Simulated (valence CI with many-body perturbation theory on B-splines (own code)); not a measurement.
The numbers below are computed, except where a source is named.
Pa X: input, log and results

Level of theory: relativistic CI+MBPT: four valence electrons over a frozen Dirac-Fock core [Xe] 4f14 5d10, a basis of 5 s, 5 p, 5 d, 5 f, 2 g functions for each j, with the one-electron correlation potential Σ1 (screened to all orders), the three-electron term Σ3, Breit, model QED; selected single and double excitations, second order for the rest, scaled by the run's own slope (own B-spline code, finite nucleus).

Command, and the settings that its task file holds:

```sh
python run_cv.py task.json out
```

```
atom Pa  Z=91  mass_number=231  rms_radius_fm=5.6995
core [Xe] 4f14 5d10
valence 6s2 6p2
avg = 1
basis = S
breit = 1
cap = 10000
capref = 1200
cscale = 1
de = 0.0
dress = 0
eps = 2e-08
extrap = 1
h = 0.27
hh = 1
l2 = 3
lcore = 6
maxit = 60
n2 = 5
natural = 1
nlev = 21
nno = [2, 2, 3, 3, 2]
nroot = 26
nsp = [3, 3, 2, 2, 0]
pt2 = 1
qed = 1
rpa = 1
s1 = 1
s2 = 0
s3 = 1
screen = 1
tol = 2e-05
whole = 1
```

It took 83 s on 1 thread of Arm Neoverse V2, with other jobs on the host.

Log. The first blocks belong to the next ion, which gives the ionisation energy. Fields: 2J, parity (1 odd), roots, reference size, generating configurations, candidates as configurations/state functions, variational space P, stored matrix elements, Davidson steps; e2 is the range of second-order energies in hartree. The first line gives the box (bohr), its intervals, the orbitals and the steps of their self-consistent field. Window is the range of levels sought, series limit the energy at which the first omitted orbital would enter, core excitation an estimate of the first excitation out of the core, left out the lowest levels not solved, and shifts from estimates the range by which levels moved from their first estimate, all in cm⁻¹.

```
rmax 12.5 intervals 62 orbitals 39 references ['6s2 6p2', '5f 6s2 6p', '6s 6p3', '5f2 6s2', '6s2 6p 6d'] scf 6 t 1.7
2J=1 par=1 roots 2 ref 26 generators 10 cand 1893/2829 P 695/1000 nnz 0 it 0
2J=1 par=1 roots 2 ref 26 generators 33 cand 2744/4201 P 1389/2048 nnz 0 it 6
   second order: generators 57 cand 2424/3760 e2 -0.00001 -0.00001
reference levels 429, estimated 87, window 323029 1/cm; series limit 656599, core excitation 646927
2J=0 par=0 roots 3 ref 17 generators 16 cand 5554/10846 P 1869/3054 nnz 7.2e+05 it 4
2J=0 par=0 roots 3 ref 17 generators 38 cand 10497/22657 P 3665/6458 nnz 2.2e+06 it 5
   second order: generators 95 cand 18513/42426 e2 -0.00007 -0.00003
2J=2 par=0 roots 3 ref 33 generators 13 cand 6222/32753 P 1039/3533 nnz 1.5e+06 it 5
2J=2 par=0 roots 3 ref 33 generators 43 cand 13145/73808 P 2591/9993 nnz 8.2e+06 it 6
   second order: generators 99 cand 20558/122120 e2 -0.00019 -0.00010
2J=4 par=0 roots 6 ref 46 generators 29 cand 8569/67122 P 1037/3558 nnz 1.5e+06 it 6
2J=4 par=0 roots 6 ref 46 generators 68 cand 14831/117135 P 2257/10000 nnz 9.4e+06 it 8
   second order: generators 154 cand 23197/191164 e2 -0.00072 -0.00026
2J=6 par=0 roots 5 ref 35 generators 23 cand 8268/75919 P 871/3545 nnz 1.6e+06 it 5
2J=6 par=0 roots 5 ref 35 generators 63 cand 15562/149515 P 1872/9994 nnz 1e+07 it 8
   second order: generators 126 cand 21533/210247 e2 -0.00063 -0.00034
2J=8 par=0 roots 4 ref 25 generators 21 cand 8315/74541 P 905/3531 nnz 1.6e+06 it 5
2J=8 par=0 roots 4 ref 25 generators 49 cand 12691/115498 P 1951/9997 nnz 9.9e+06 it 7
   second order: generators 107 cand 19654/189079 e2 -0.00043 -0.00032
2J=4 par=1 roots 5 ref 54 generators 20 cand 6373/39590 P 1061/3574 nnz 1.5e+06 it 10
2J=4 par=1 roots 5 ref 54 generators 56 cand 14571/103634 P 2443/10000 nnz 8.8e+06 it 12
   second order: generators 113 cand 19968/154330 e2 -0.00046 -0.00014
2J=2 par=1 roots 2 ref 40 generators 15 cand 5358/25239 P 1304/3553 nnz 1.4e+06 it 5
2J=2 par=1 roots 2 ref 40 generators 42 cand 12043/60999 P 2973/9999 nnz 7.5e+06 it 6
   second order: generators 86 cand 16540/88843 e2 -0.00017 -0.00009
2J=10 par=0 roots 2 ref 10 generators 11 cand 6299/55320 P 725/3506 nnz 1.9e+06 it 5
2J=10 par=0 roots 2 ref 10 generators 29 cand 10277/92654 P 1735/9998 nnz 1.1e+07 it 6
   second order: generators 65 cand 17082/155062 e2 -0.00021 -0.00017
2J=6 par=1 roots 3 ref 53 generators 13 cand 5262/39961 P 1013/3570 nnz 1.5e+06 it 5
2J=6 par=1 roots 3 ref 53 generators 47 cand 12268/102478 P 2297/9993 nnz 8.6e+06 it 7
   second order: generators 102 cand 18808/170203 e2 -0.00044 -0.00035
2J=8 par=1 roots 2 ref 43 generators 12 cand 5989/47019 P 867/3548 nnz 1.6e+06 it 5
2J=8 par=1 roots 2 ref 43 generators 32 cand 10678/91569 P 1944/10000 nnz 9.7e+06 it 6
   second order: generators 67 cand 16019/146645 e2 -0.00033 -0.00019
2J=0 par=1 roots 1 ref 14 generators 9 cand 4035/6749 P 1968/3178 nnz 8.4e+05 it 4
2J=0 par=1 roots 1 ref 14 generators 24 cand 8113/16723 P 2810/4690 nnz 1.5e+06 it 5
   second order: generators 42 cand 12892/28185 e2 -0.00005 -0.00005
left out: unestimated 456227, estimated 353797, shifts from estimates -15 to 60
operators 7.4
```

The Davidson iterations converged.

No measured spectrum was set against this ion. As an estimate, levels hold to about 250 cm⁻¹ or 0.2 % of their energy and the worst to 1 %, as in measured heavy ions of charge 2 to 7; those with d or f electrons hold less well.

| Quantity | Value |
| --- | --- |
| Valence energy | -25.31007 hartree |
| Ionisation energy | 138.72 eV (NIST: 137 ± 2.2 eV (theoretical)) |
| Reference configurations for the orbitals | 6s2 6p2, 5f 6s2 6p, 6s 6p3, 5f2 6s2, 6s2 6p 6d |
| Radial orbitals | 39 |
| Box radius | 12.46 bohr |
| Largest variational space | 10000 |
| Lowest levels | (6s^2 6p1/2^2) J=0 0.0, (6s^2 6p1/2 6p3/2) J=1 84826, (6s^2 6p1/2 6p3/2) J=2 92313, (5f5/2 6s^2 6p1/2) J=3 170820, (5f5/2 6s^2 6p1/2) J=2 176630, (5f7/2 6s^2 6p1/2) J=3 182340, (5f7/2 6s^2 6p1/2) J=4 184280, (6s^2 6p3/2^2) J=2 188430, (6s^2 6p3/2^2) J=0 203430, (6s 6p1/2^2 6p3/2) J=2 237960, (5f5/2 6s^2 6p3/2) J=3 262250, (6s 6p1/2^2 6p3/2) J=1 266510, (5f5/2 6s^2 6p3/2) J=4 267520, (5f5/2 6s^2 6p3/2) J=2 270600 cm⁻¹ |

Levels are named by their leading jj configuration (3d3/2^4 stands for four electrons in 3d with j = 3/2), which in mixed levels can hold well under half, so a name can repeat and another be missing.
